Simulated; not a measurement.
All-electron atom: Db XXXI in [Kr] 4d10 4f14 5s2 5p(1/2: 2, 3/2: 3) 5d(3/2: 4, 5/2: 4) (not the ground configuration). All-electron calculation, Dirac Kohn-Sham, BLYP, spin-unpolarised, spherical densities, finite nucleus; Fermi nuclear charge, rms radius 5.96 fm (estimated from 0.836 A^(1/3) + 0.57 fm). Program: a radial shooting solver on a logarithmic mesh with Libxc functionals.

Normalised radial functions P(r) = r R(r) (large component), r in bohr:

r	4f7/2	5d5/2
0.00092	0.0000	0.0000
0.001198	0.0000	0.0001
0.00156	0.0000	0.0001
0.002031	0.0000	0.0003
0.002645	0.0000	0.0006
0.003444	0.0000	0.0012
0.004485	0.0000	0.0024
0.005793	0.0001	0.0048
0.007543	0.0003	0.0098
0.009822	0.0007	0.0195
0.01279	0.0018	0.0379
0.01665	0.0046	0.0714
0.02169	0.0114	0.1293
0.02824	0.0275	0.2220
0.03677	0.0637	0.3553
0.04788	0.1397	0.5164
0.06185	0.2810	0.6511
0.08053	0.5328	0.6688
0.1049	0.9137	0.4419
0.1365	1.3873	-0.0692
0.1778	1.8199	-0.6744
0.2315	2.0070	-0.9402
0.3015	1.8018	-0.4915
0.3925	1.2671	0.5277
0.5111	0.6622	1.3983
0.6603	0.2472	1.4814
0.8597	0.0558	0.9006
1.119	0.0068	0.3082
1.458	0.0004	0.0541
1.898	0.0000	0.0039

4f7/2: eigenvalue -1547.4 eV, 0 radial nodes, <r> = 0.279 bohr, 90 % of the charge inside 0.424 bohr. 5d5/2: eigenvalue -930.54 eV, 2 radial nodes at r = 0.132, 0.345 bohr, <r> = 0.608 bohr, 90 % of the charge inside 0.861 bohr.

Run time: the run behind this took 0.19 s of wall time on one thread (processor not recorded).
